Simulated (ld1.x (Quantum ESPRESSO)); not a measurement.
# Building the ultrasoft potential for californium (Cf) (PBE, scalar-relativistic).

ld1.x (Quantum ESPRESSO) 7.5 input, shortened:

```
&input
   title='Cf', zed=98., rel=1, dft='PBE', iswitch=3,
   config='[Rn] 5f10 6d0 7s2 7p0'
 /
 &inputp
   pseudotype=3, tm=.true., lloc=-1, rcloc=4.35,
   nlcc=.true., new_core_ps=.true., rcore=0.70,
   which_augfun='PSQ', rmatch_augfun=0.85
 /
8
6S  1  0   2.00   0.00  2.40  2.65  0.0
7S  2  0   2.00   0.00  2.40  2.65  0.0
6P  2  1   6.00   0.00  2.20  2.50  0.0
7P  3  1   0.00   0.00  2.20  2.50  0.0
6D  3  2   0.00   0.00  3.25  4.45  0.0
6D  3  2   0.00   1.85  3.25  4.45  0.0
5F  4  3  10.00   0.00  1.05  1.45  0.0
5F  4  3   0.00   0.40  1.05  1.45  0.0
 &test
   configts(1)='5f10 6s2 6p6 6d0 7s2 7p0'
 /
```

All-electron outer shells of the reference configuration (PBE, scalar-relativistic, ld1.x):

| shell | level (eV) | outermost node (bohr) | outermost maximum (bohr) |
| --- | --- | --- | --- |
| 5p | -262.20 | 0.37 | 0.63 |
| 5d | -126.44 | 0.39 | 0.71 |
| 6s | -56.30 | 0.69 | 1.18 |
| 6p | -24.14 | 0.79 | 1.44 |
| 5f | -4.06 | 0.38 | 0.87 |
| 7s | -3.97 | 1.56 | 3.29 |
| 7p | -0.87 | 2.05 | 5.09 |
| 6d | -0.76 | 0.95 | 2.44 |

Calculated quality:

```
Cutoffs needed                            : 100 Ry and 160 Ry (the cutoffs (Ry, on a coarse ladder) from which the occupation-weighted sum of valence levels, in a spherical-Bessel basis at the reference potential, stays within 10 and 1 mRy of its value at 400 Ry)
Ghost test                                : no extra level below or beside the all-electron valence levels (s, p, d, f tested) (spherical-Bessel basis up to 400 Ry, 20 bohr box)
Configuration tests                       : test run stopped at test 1 of 7 (negative rho)
Lowest eigenvalue of the overlap operator : 0.15 (s channel)
Density cutoff estimated by the generator : 728 Ry
```

Generation and tests took about 1.6 s on one core of a shared server CPU.
